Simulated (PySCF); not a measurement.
# Computed vibrations of La(NC)3

La(NC)3 (singlet). PySCF 2.14.0, RKS PBE0, La lcecp-1-SVP with ECP46, N def2-SVP, C def2-SVP; non-relativistic Hamiltonian with scalar-relativistic core potentials where named; density fitting; no spin-orbit coupling. Central differences of gradients.

```xyz
7

La    0.0000    0.0000    0.0000
N     2.3331    0.0000    0.0000
C     3.5200    0.0000    0.0000
N    -1.1665    2.0205    0.0000
C    -1.7600    3.0485    0.0000
N    -1.1665   -2.0205    0.0000
C    -1.7600   -3.0484    0.0000
```

Run from Python with OMP_NUM_THREADS=2. Where DIIS fails, smearing, a level shift and second-order steps follow.
It took 73 s on 2 threads of Arm Neoverse N1 (shared host).

(1) What are the harmonic wavenumbers and infrared intensities?

(2) Is this a minimum?

Answers

(1) Modes are labelled in D3h; negative numbers are unstable modes, those under 60 cm⁻¹ near the noise; a finer grid moves soft modes by up to 10 cm⁻¹.
| cm⁻¹ | km/mol | symmetry |
| --- | --- | --- |
| -28 | – | a2'' |
| 49 | 9.9 | e' |
| 49 | 9.9 | e' |
| 92 | 2.8 | a2'' |
| 100 | 0.0 | e'' |
| 100 | 0.0 | e'' |
| 110 | 0.0 | a2' |
| 170 | 1.3 | e' |
| 170 | 1.3 | e' |
| 378 | 0.0 | a1' |
| 395 | 234.9 | e' |
| 395 | 234.9 | e' |
| 2127 | 787.2 | e' |
| 2127 | 787.2 | e' |
| 2148 | 0.0 | a1' |

(2) Probably not: 1 unstable, though so soft as to be near the noise; the lowest moves the atoms so:
```
La   0.00  0.00 -0.22
N    0.00  0.00  0.34
C    0.00  0.00  0.45
N    0.00  0.00  0.34
C    0.00  0.00  0.45
N    0.00  0.00  0.34
C    0.00  0.00  0.45
```
